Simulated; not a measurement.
**Ligand exchange: C3F6O + C2H3B → C3HF5O + C2H2BF**

Species: C3F6O `FC(F)(F)C1(F)OC1(F)F`, singlet; C2H3B `BC#C`, singlet; C3HF5O `FC(F)C1(F)OC1(F)F`, singlet; C2H2BF `C#CBF`, singlet. The partners trade F for H: C–F and B–H bonds give way to C–H and B–F.

Shapes, held fixed at every level: PBE0-D4/def2-TZVP. Flexible molecules stand in one conformer, not always the lowest. Programs: an electronic-structure code. Electronic energies: no zero-point or thermal term.

(1) Estimate ΔE of this reaction.

Results:

(1) The highest level, CCSD(T)/CBS estimate, gives ΔE = -182.2 kJ/mol; the levels span -182.2 to -170.2. The column of differences is taken from that level and isn't an error. No measured value is set beside it here. The CBS estimate extrapolates MP2 from def2-TZVPP and def2-QZVPP and adds CCSD(T) − MP2 in the triple-zeta set, cores frozen. CCSD(T)/CBS estimate lies outside the range of all other levels here, so it shouldn't be taken on trust.

```csv
level,kind,ΔE (kJ/mol),less CCSD(T)/CBS estimate
HF/def2-SVP,Hartree–Fock,-172.1,+10.1
PBE-D4/def2-TZVPP,GGA,-171.0,+11.2
r2SCAN0-D4/def2-TZVPP,global hybrid,-170.2,+12.0
wB97M-V/def2-TZVPP,range-separated hybrid,-173.4,+8.8
MP2/def2-SVP,perturbation theory,-176.6,+5.6
CCSD(T)/def2-TZVPP,coupled cluster or CI,-178.9,+3.3
CCSD(T)/CBS estimate,coupled cluster or CI,-182.2,0.0
```

Run times: 23 of the runs behind this (inputs of 6 to 10 atoms) needed 0.85 to 85 s of wall time each (median 7.5 s), on 2 to 3 threads (processor not recorded), plus one NVIDIA H100 GPU for 12 of the runs. Some GPUs were shared with other jobs. The program was a development build.
